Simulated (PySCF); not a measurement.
Molfile (atoms numbered from 1):
```
C5H5Cl2F
     RDKit          3D

 13 13  0  0  0  0  0  0  0  0999 V2000
    1.6510    0.9998   -0.6521 C   0  0  0  0  0  0  0  0  0  0  0  0
    0.5829    0.3664   -0.2167 C   0  0  0  0  0  0  0  0  0  0  0  0
   -0.8989    0.5125   -0.4793 C   0  0  1  0  0  0  0  0  0  0  0  0
   -1.2749    0.5415   -1.7943 F   0  0  0  0  0  0  0  0  0  0  0  0
   -1.1138   -0.8394    0.2236 C   0  0  2  0  0  0  0  0  0  0  0  0
   -2.3627   -0.8898    1.4684 Cl  0  0  0  0  0  0  0  0  0  0  0  0
    0.3606   -0.8168    0.6877 C   0  0  2  0  0  0  0  0  0  0  0  0
    0.5891   -0.4189    2.4065 Cl  0  0  0  0  0  0  0  0  0  0  0  0
    1.5674    1.8270   -1.3359 H   0  0  0  0  0  0  0  0  0  0  0  0
    2.6404    0.7105   -0.3412 H   0  0  0  0  0  0  0  0  0  0  0  0
   -1.3735    1.3666    0.0135 H   0  0  0  0  0  0  0  0  0  0  0  0
   -1.3120   -1.6409   -0.4885 H   0  0  0  0  0  0  0  0  0  0  0  0
    0.9400   -1.7181    0.4905 H   0  0  0  0  0  0  0  0  0  0  0  0
  1  2  2  0
  2  3  1  0
  3  4  1  0
  3  5  1  0
  5  6  1  0
  5  7  1  0
  7  8  1  0
  7  2  1  0
  1  9  1  0
  1 10  1  0
  3 11  1  1
  5 12  1  6
  7 13  1  6
M  END
```

Theory: PBE0/pcSseg-1 with gauge-including orbitals, coordinates at the GFN2-xTB level, in PySCF (gas phase, one computed conformer, non-relativistic Hamiltonian).

Shifts are taken against calculated references (same method and geometry level): 13C, 1H against TMS; 19F vs CFCl3; HCl for 35Cl.

```
atoms  nucleus  count  Hirshfeld charge  δ (ppm)
   H9       1H      1              0.06        ?
  Cl8     35Cl      1             -0.06      185
  H10       1H      1              0.06     6.10
  H11       1H      1              0.05     5.51
   C2      13C      1             -0.02    153.6
  H12       1H      1              0.06     4.52
   F4      19F      1             -0.11        ?
   C1      13C      1             -0.08    128.4
  H13       1H      1              0.05     4.89
   C3      13C      1              0.05    101.1
  Cl6     35Cl      1             -0.05        ?
   C5      13C      1             -0.01     65.2
   C7      13C      1              0.00        ?
```

Q: Estimate the values marked ?.

A: 
- C7: 62.0 ppm, allylic sp3 CH bonded to Cl; deshielded by the electronegative neighbour
- H9: 6.15 ppm, hydrogen on a terminal =CH2 carbon; olefinic region
- F4: -193.2 ppm, fluorine on an sp3 carbon
- Cl6: 152 ppm, chlorine bonded to C

Carbons that carry Cl, above all several Cl atoms, come out too deshielded, partly because spin–orbit coupling is missing. Shifts are as computed. Against solution values, carbons near 30 ppm lie about +3 ppm off and those near 130 ppm about +5 ppm; carbons on Cl a further +6 ppm. Of 1211 compounds with measured shifts, 218 miss one by over three times the rms of a fit or turn the order of signals round; such compounds aren't used in these exercises. Unscaled 19F shifts against computed CFCl3 carry errors that often reach 10 to 50 ppm.

Run time: the PBE0/pcSseg-1 NMR shielding run behind this (13 atoms in its input) took 65 s of wall time on one thread (processor not recorded).
